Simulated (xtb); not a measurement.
xtb was given this input:
```
$ xtb mol.xyz --gfn 1 --uhf 1 --ohess --json

# file mol.xyz
2

Si    -0.00000000    -0.00000000    -0.52212322
N      0.00000000     0.00000000     1.04424644
```

Task: Estimate the harmonic frequencies (imaginary ones negative) that xtb with GFN1-xTB returns for this input.

Result: 1322 cm⁻¹

Task: What total energy at the end of the optimisation does GFN1-xTB give?

Result: -4.918459 Ha
